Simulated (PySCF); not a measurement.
Working out the ionisation energy of Rn²⁺

Rn²⁺ [Xe] 4f14 5d10 6s2 6p4 (3P) → Rn³⁺ [Xe] 4f14 5d10 6s2 6p3 (4S). All numbers are calculated (PySCF 2.14, scalar relativity through the core potential, in aug-cc-pVDZ-PP with ECP60MDF (5s4p3d, 32 functions)). Frozen: 5s2 5p6 5d10. Energies in hartree (1 hartree = 27.21139 eV):

```csv
part,Rn²⁺ (lower),Rn³⁺ (upper)
UHF,-286.444788,-285.436570
CCSD correlation,-0.059893,-0.045514
(T),-0.000530,-0.000289
```

Task: What does Hartree-Fock give?

Result: (-285.436570) − (-286.444788) = 1.008218 hartree = 27.435 eV.

Task: What do CCSD and CCSD(T) give?

Result: The CCSD correlation energies differ by 0.014379 hartree = 0.391 eV and the triples by 0.000241 hartree = 0.007 eV, so CCSD gives 27.826 eV and CCSD(T) 27.833 eV.

Reference: 29.4 ± 1 eV (semi-empirical (NIST evaluation); NIST Atomic Spectra Database, ionization energies), between the lowest levels; spin-orbit coupling is absent from the calculation.

A double-zeta basis recovers only part of the correlation energy.

What remains against the reference includes basis incompleteness, the frozen core and higher excitations.
